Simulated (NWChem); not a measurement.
System: CH₅AlCl₂O; SMILES of its parts O.[Cl][Al]([Cl])[CH3]

The following NWChem deck was run.

```
start job
memory heap 200 mb stack 900 mb global 1100 mb
geometry units angstroms noautoz
  Al    -0.420577    -0.000705    -0.101733
  Cl     0.742697     1.800030     0.031063
  Cl     0.744903    -1.799701     0.034969
  C     -2.055103    -0.002900    -1.140194
  H     -2.668686     0.889918    -0.938795
  H     -2.669214    -0.894323    -0.934247
  H     -1.827397    -0.005802    -2.218794
  O     -0.862069     0.001214     1.842038
  H     -0.426336    -0.777952     2.226038
  H     -0.427155     0.781721     2.224230
end
basis spherical
  * library 6-31+g*
end
dft
  xc b3lyp
  iterations 150
end
tddft
  nroots 8
  notriplet
end
task tddft energy
```

NWChem printed, in part:

```
             Northwest Computational Chemistry Package (NWChem) 7.3.0
             --------------------------------------------------------

 CS  symmetry detected

                             Geometry "geometry" -> ""
                             -------------------------

 Output coordinates in angstroms (scale by  1.889725989 to convert to a.u.)

  No.       Tag          Charge          X              Y              Z
 ---- ---------------- ---------- -------------- -------------- --------------
    1 Al                  13.0000    -0.36094441    -0.12126375     0.00000000
    2 Cl                  17.0000     0.79037172    -0.34127060     1.79986690
    3 Cl                  17.0000     0.79037172    -0.34127060    -1.79986690
    4 C                    6.0000    -2.23138996    -0.62277619     0.00000000
    5 H                    1.0000    -2.75611097    -0.24467771     0.89212209
    6 H                    1.0000    -2.75611097    -0.24467771    -0.89212209
    7 H                    1.0000    -2.33702667    -1.72007911     0.00000000
    8 O                    8.0000    -0.20028637     1.86553104     0.00000000
    9 H                    1.0000     0.32975901     2.10073615    -0.77983713
   10 H                    1.0000     0.32975901     2.10073615     0.77983713

 Effective nuclear repulsion energy (a.u.)     350.0460952195

      Symmetry information
      --------------------

 Group name             Cs
 Group number              2
 Group order               2
 No. of unique centers     7

                                 NWChem DFT Module
                                 -----------------

 Summary of "ao basis" -> "ao basis" (spherical)
 ------------------------------------------------------------------------------
       Tag                 Description            Shells   Functions and Types
 ---------------- ------------------------------  ------  ---------------------
 Al                         6-31+g*                 10       22   5s4p1d
 Cl                         6-31+g*                 10       22   5s4p1d
 C                          6-31+g*                  8       18   4s3p1d
 H                          6-31+g*                  2        2   2s
 O                          6-31+g*                  8       18   4s3p1d

      Symmetry analysis of basis
      --------------------------

        a'         70
        a"         42

            General Information
            -------------------
          SCF calculation type: DFT
          Wavefunction type:  closed shell.
          No. of atoms     :    10
          No. of electrons :    66
           Alpha electrons :    33
            Beta electrons :    33
          Charge           :     0
          Spin multiplicity:     1
          Use of symmetry is: off; symmetry adaption is: on
          Maximum number of iterations: 150
          AO basis - number of functions:   112
                     number of shells:    56
          Convergence on energy requested:  1.00D-06
          Convergence on density requested:  1.00D-05
          Convergence on gradient requested:  5.00D-04

              XC Information
              --------------
                         B3LYP Method XC Potential
                     Hartree-Fock (Exact) Exchange  0.200
                        Slater Exchange Functional  0.800 local
                    Becke 1988 Exchange Functional  0.720 non-local
              Lee-Yang-Parr Correlation Functional  0.810
                  VWN I RPA Correlation Functional  0.190 local

             Grid Information
             ----------------
          Grid used for XC integration:  medium
          Radial quadrature: Mura-Knowles
          Angular quadrature: Lebedev.
          Tag              B.-S. Rad. Rad. Pts. Rad. Cut. Ang. Pts.
          ---              ---------- --------- --------- ---------
          Al                  1.25       88          11.0       590
          Cl                  1.00       88          13.0       590
          C                   0.70       49          13.0       434
          H                   0.35       45          13.0       434
          O                   0.60       49          12.0       434
          Grid pruning is: on
          Number of quadrature shells:   587
          Spatial weights used:  Erf1

      Superposition of Atomic Density Guess
      -------------------------------------

 Sum of atomic energies:       -1275.67273452

      Non-variational initial energy
      ------------------------------

 Total energy =   -1277.228798
 1-e energy   =   -2459.587107
 2-e energy   =     832.312214
 HOMO         =      -0.377197
 LUMO         =      -0.000551

      Symmetry analysis of molecular orbitals - initial
      -------------------------------------------------

  Numbering of irreducible representations:

     1 a'          2 a"

  Orbital symmetries:

     1 a'          2 a"          3 a'          4 a'          5 a'
     6 a'          7 a"          8 a'          9 a"         10 a'
    11 a'         12 a"         13 a"         14 a'         15 a'
    16 a"         17 a'         18 a'         19 a'         20 a'
    21 a"         22 a"         23 a'         24 a'         25 a'
    26 a"         27 a'         28 a"         29 a'         30 a'
    31 a"         32 a"         33 a'         34 a'         35 a'
    36 a'         37 a"         38 a'         39 a"         40 a'
    41 a'         42 a'         43 a"

 !! scf_movecs_sym_adapt:   37 vectors were symmetry contaminated

  Symmetry fudging

   convergence    iter        energy       DeltaE   RMS-Dens  Diis-err
 ---------------- ----- ----------------- --------- --------- ---------
 d= 0,ls=0.0,diis     1  -1279.2838667581 -1.63D+03  1.52D-02  5.70D-01

 !! scf_movecs_sym_adapt:   41 vectors were symmetry contaminated

  Symmetry fudging

 !! scf_movecs_sym_adapt:    2 vectors were symmetry contaminated

 d= 0,ls=0.0,diis     2  -1279.3163187920 -3.25D-02  8.93D-03  2.35D-01

 !! scf_movecs_sym_adapt:   25 vectors were symmetry contaminated

  Symmetry fudging
 d= 0,ls=0.0,diis     3  -1279.3429065123 -2.66D-02  1.74D-03  3.42D-02

 !! scf_movecs_sym_adapt:   10 vectors were symmetry contaminated

  Symmetry fudging
 d= 0,ls=0.0,diis     4  -1279.3468028438 -3.90D-03  4.46D-04  1.78D-03

 !! scf_movecs_sym_adapt:    4 vectors were symmetry contaminated

  Symmetry fudging
 d= 0,ls=0.0,diis     5  -1279.3469679523 -1.65D-04  1.15D-04  1.53D-04

 !! scf_movecs_sym_adapt:    2 vectors were symmetry contaminated

  Symmetry fudging
  Resetting Diis
 d= 0,ls=0.0,diis     6  -1279.3469852027 -1.73D-05  1.66D-05  9.90D-07
 d= 0,ls=0.0,diis     7  -1279.3469853202 -1.18D-07  7.79D-06  9.55D-08

[...]

                                NWChem TDDFT Module
                                -------------------

            General Information
            -------------------
           No. of orbitals :     224
            Alpha orbitals :     112
             Beta orbitals :     112
        Alpha frozen cores :       0
         Beta frozen cores :       0
     Alpha frozen virtuals :       0
      Beta frozen virtuals :       0
         Spin multiplicity :       1
    Number of AO functions :     112
        Use of symmetry is : off
      Symmetry adaption is : on
         Schwarz screening :  0.10D-07

              XC Information
              --------------
                  B3LYP Method XC Potential
              Hartree-Fock (Exact) Exchange   0.20
                 Slater Exchange Functional   0.80 local
             Becke 1988 Exchange Functional   0.72 non-local
       Lee-Yang-Parr Correlation Functional   0.81
           VWN I RPA Correlation Functional   0.19 local

             TDDFT Information
             -----------------
          Calculation type : TDDFT
         Wavefunction type : Restricted singlets
          No. of electrons :      66
           Alpha electrons :      33
            Beta electrons :      33
              No. of roots :       8
          Max subspacesize :    5600
            Max iterations :     100
               Target root :       1
           Target symmetry : none
      Symmetry restriction : off
                 Algorithm : Optimal
        Davidson threshold :  0.10D-03

    8 smallest eigenvalue differences (eV)
--------------------------------------------------------
  No. Spin  Occ  Vir  Irrep   E(Occ)    E(Vir)   E(Diff)
--------------------------------------------------------
    1    1   33   34 a'       -0.297    -0.049     6.771
    2    1   32   34 a"       -0.308    -0.049     7.067
    3    1   31   34 a"       -0.320    -0.049     7.376
    4    1   30   34 a'       -0.327    -0.049     7.576
    5    1   29   34 a'       -0.339    -0.049     7.893
    6    1   33   35 a'       -0.297    -0.001     8.065
    7    1   32   35 a"       -0.308    -0.001     8.362
    8    1   33   36 a"       -0.297     0.015     8.504
--------------------------------------------------------

  Entering Davidson iterations
  Restricted singlet excited states

  Iter   NTrls   NConv    DeltaV     DeltaE      Time
  ----  ------  ------  ---------  ---------  ---------
    1      8       0     0.98E-01   0.10+100       45.3
    2     24       0     0.30E-01   0.44E-02       58.7
    3     40       0     0.15E-01   0.74E-03       56.1
    4     56       0     0.12E-01   0.93E-03       51.8
    5     72       0     0.37E-02   0.12E-03       59.5
    6     88       1     0.13E-02   0.85E-05       49.0
    7    102       3     0.58E-03   0.79E-06       44.4
    8    112       5     0.29E-03   0.13E-06       43.4
    9    118       7     0.13E-03   0.23E-07       36.7
   10    120       8     0.86E-04   0.42E-08       22.6
  ----  ------  ------  ---------  ---------  ---------
  Convergence criterion met

  Ground state a'      -1279.346985320235 a.u.

  ----------------------------------------------------------------------------
  Root   1 singlet a'             0.222192065 a.u.                6.0462 eV
  ----------------------------------------------------------------------------
     Transition Moments    X  0.60290   Y  0.34625   Z  0.00000
     Dipole Oscillator Strength                    0.0716017427
     Electric Quadrupole                           0.0000000741
     Magnetic Dipole                               0.0000000562
     Total Oscillator Strength                     0.0716018730

     Occ.   33  a'  ---  Virt.   34  a'  -0.99653 X
  ----------------------------------------------------------------------------
  Root   2 singlet a"             0.229286597 a.u.                6.2392 eV
  ----------------------------------------------------------------------------
     Transition Moments    X  0.00000   Y -0.00000   Z -0.26530
     Dipole Oscillator Strength                    0.0107591128
     Electric Quadrupole                           0.0000000240
     Magnetic Dipole                               0.0000004941
     Total Oscillator Strength                     0.0107596309

     Occ.   32  a"  ---  Virt.   34  a'  -0.99635 X
  ----------------------------------------------------------------------------
  Root   3 singlet a"             0.241761062 a.u.                6.5787 eV
  ----------------------------------------------------------------------------
     Transition Moments    X  0.00000   Y -0.00000   Z  0.07536
     Dipole Oscillator Strength                    0.0009152630
     Electric Quadrupole                           0.0000003596
     Magnetic Dipole                               0.0000021305
     Total Oscillator Strength                     0.0009177532

     Occ.   31  a"  ---  Virt.   34  a'   0.99118 X
     Occ.   31  a"  ---  Virt.   35  a'  -0.05020 X
     Occ.   31  a"  ---  Virt.   37  a'   0.05299 X
  ----------------------------------------------------------------------------
  Root   4 singlet a'             0.251560199 a.u.                6.8453 eV
  ----------------------------------------------------------------------------
     Transition Moments    X  0.01751   Y  0.86117   Z  0.00000
     Dipole Oscillator Strength                    0.1244256004
     Electric Quadrupole                           0.0000002358
     Magnetic Dipole                               0.0000008545
     Total Oscillator Strength                     0.1244266908

     Occ.   30  a'  ---  Virt.   34  a'  -0.98139 X
     Occ.   33  a'  ---  Virt.   35  a'   0.15851 X
  ----------------------------------------------------------------------------
  Root   5 singlet a'             0.259442058 a.u.                7.0598 eV
  ----------------------------------------------------------------------------
     Transition Moments    X  0.00274   Y -0.08206   Z  0.00000
     Dipole Oscillator Strength                    0.0011660460
     Electric Quadrupole                           0.0000004853
     Magnetic Dipole                               0.0000001219
     Total Oscillator Strength                     0.0011666531

     Occ.   29  a'  ---  Virt.   34  a'  -0.98346 X
     Occ.   32  a"  ---  Virt.   36  a"  -0.11980 X
     Occ.   33  a'  ---  Virt.   35  a'  -0.08822 X
     Occ.   33  a'  ---  Virt.   37  a'  -0.07538 X
  ----------------------------------------------------------------------------
  Root   6 singlet a'             0.265271481 a.u.                7.2184 eV
  ----------------------------------------------------------------------------
     Transition Moments    X -0.90899   Y  0.11652   Z -0.00000
     Dipole Oscillator Strength                    0.1485242806
     Electric Quadrupole                           0.0000008140
     Magnetic Dipole                               0.0000006918
     Total Oscillator Strength                     0.1485257865

     Occ.   29  a'  ---  Virt.   34  a'   0.08465 X
     Occ.   29  a'  ---  Virt.   37  a'   0.05598 X
     Occ.   30  a'  ---  Virt.   34  a'  -0.15831 X
     Occ.   33  a'  ---  Virt.   35  a'  -0.96975 X
     Occ.   33  a'  ---  Virt.   37  a'   0.09037 X
  ----------------------------------------------------------------------------
  Root   7 singlet a"             0.274814485 a.u.                7.4781 eV
  ----------------------------------------------------------------------------
     Transition Moments    X  0.00000   Y -0.00000   Z  0.30702
     Dipole Oscillator Strength                    0.0172697287
     Electric Quadrupole                           0.0000000149
     Magnetic Dipole                               0.0000006930
     Total Oscillator Strength                     0.0172704365

     Occ.   28  a"  ---  Virt.   34  a'   0.06923 X
     Occ.   31  a"  ---  Virt.   35  a'  -0.08249 X
     Occ.   32  a"  ---  Virt.   35  a'  -0.94803 X
     Occ.   32  a"  ---  Virt.   37  a'   0.23595 X
     Occ.   32  a"  ---  Virt.   38  a'  -0.09309 X
     Occ.   33  a'  ---  Virt.   36  a"   0.10589 X
     Occ.   33  a'  ---  Virt.   39  a"   0.05616 X
  ----------------------------------------------------------------------------
  Root   8 singlet a"             0.282894034 a.u.                7.6979 eV
  ----------------------------------------------------------------------------
     Transition Moments    X -0.00000   Y -0.00000   Z -0.40200
     Dipole Oscillator Strength                    0.0304773924
     Electric Quadrupole                           0.0000002828
     Magnetic Dipole                               0.0000006420
     Total Oscillator Strength                     0.0304783173

     Occ.   28  a"  ---  Virt.   34  a'   0.76879 X
     Occ.   31  a"  ---  Virt.   35  a'   0.17929 X
     Occ.   31  a"  ---  Virt.   37  a'  -0.05740 X
     Occ.   32  a"  ---  Virt.   35  a'   0.10772 X
     Occ.   33  a'  ---  Virt.   36  a"   0.59316 X

              Target root =      1
          Target symmetry = none
      Ground state energy =  -1279.346985320235
        Excitation energy =      0.222192064861
     Excited state energy =  -1279.124793255374

  stored tddft:energy   -1279.1247932553740
```

Level: B3LYP/6-31+G* (spherical d), full TDDFT. Geometry: optimised at PBE0/def2-SVP.
